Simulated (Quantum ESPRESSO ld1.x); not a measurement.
Results of a calculation; reference values are marked as such.
All-electron atom: Er2+ in [Xe] 4f12. Level of theory: Dirac Kohn-Sham, Slater X-alpha with alpha = 1, spin-unpolarised, spherical densities, point nucleus; open shells fill j = l - 1/2 first (ld1.x of Quantum ESPRESSO 7.5).

Normalised radial functions P(r) = r R(r) (large component), r in bohr:

r	4d5/2	4f5/2	4f7/2
0.002592	0.0001	0.0000	0.0000
0.002969	0.0002	0.0000	0.0000
0.003429	0.0003	0.0000	0.0000
0.003928	0.0004	0.0000	0.0000
0.004501	0.0006	0.0000	0.0000
0.005198	0.0009	0.0000	0.0000
0.005955	0.0013	0.0000	0.0000
0.006877	0.0020	0.0000	0.0000
0.007879	0.0029	0.0000	0.0000
0.009027	0.0043	0.0000	0.0000
0.01043	0.0064	0.0001	0.0000
0.01194	0.0092	0.0001	0.0001
0.01379	0.0135	0.0002	0.0001
0.0158	0.0193	0.0003	0.0002
0.01811	0.0275	0.0005	0.0004
0.02091	0.0396	0.0008	0.0007
0.02396	0.0554	0.0012	0.0011
0.02767	0.0783	0.0020	0.0018
0.0317	0.1073	0.0033	0.0029
0.03661	0.1479	0.0053	0.0048
0.04194	0.1973	0.0083	0.0077
0.04805	0.2590	0.0129	0.0120
0.05549	0.3385	0.0204	0.0191
0.06358	0.4263	0.0310	0.0292
0.07342	0.5296	0.0476	0.0451
0.08412	0.6308	0.0702	0.0668
0.09638	0.7255	0.1017	0.0973
0.1113	0.8036	0.1477	0.1418
0.1275	0.8384	0.2054	0.1980
0.1473	0.8127	0.2843	0.2750
0.1687	0.7113	0.3767	0.3655
0.1949	0.5102	0.4928	0.4795
0.2232	0.2329	0.6163	0.6014
0.2558	-0.1125	0.7472	0.7310
0.2954	-0.5157	0.8839	0.8671
0.3384	-0.8840	0.9997	0.9831
0.3908	-1.2045	1.0948	1.0796
0.4478	-1.3973	1.1482	1.1351
0.513	-1.4598	1.1598	1.1498
0.5924	-1.3871	1.1263	1.1201
0.6787	-1.2147	1.0566	1.0541
0.7839	-0.9683	0.9522	0.9536
0.8981	-0.7206	0.8355	0.8401
1.029	-0.4945	0.7115	0.7187
1.188	-0.3023	0.5813	0.5905
1.361	-0.1727	0.4659	0.4762
1.572	-0.0854	0.3562	0.3668
1.801	-0.0391	0.2669	0.2772
2.08	-0.0149	0.1885	0.1978
2.383	-0.0051	0.1296	0.1375
2.731	-0.0015	0.0845	0.0908
3.153	-0.0003	0.0502	0.0548
3.613	-0.0001	0.0286	0.0317
4.172	0.0000	0.0143	0.0162
4.78	0.0000	0.0068	0.0078

4d5/2: eigenvalue -186.87 eV, 1 radial node at r = 0.245 bohr, <r> = 0.582 bohr, 90 % of the charge inside 0.875 bohr. 4f5/2: eigenvalue -25.578 eV, 0 radial nodes, <r> = 0.758 bohr, 90 % of the charge inside 1.30 bohr. 4f7/2: eigenvalue -24.373 eV, 0 radial nodes, <r> = 0.772 bohr, 90 % of the charge inside 1.33 bohr.

The calculation behind this needed 0.76 s of wall time on one thread (processor not recorded).
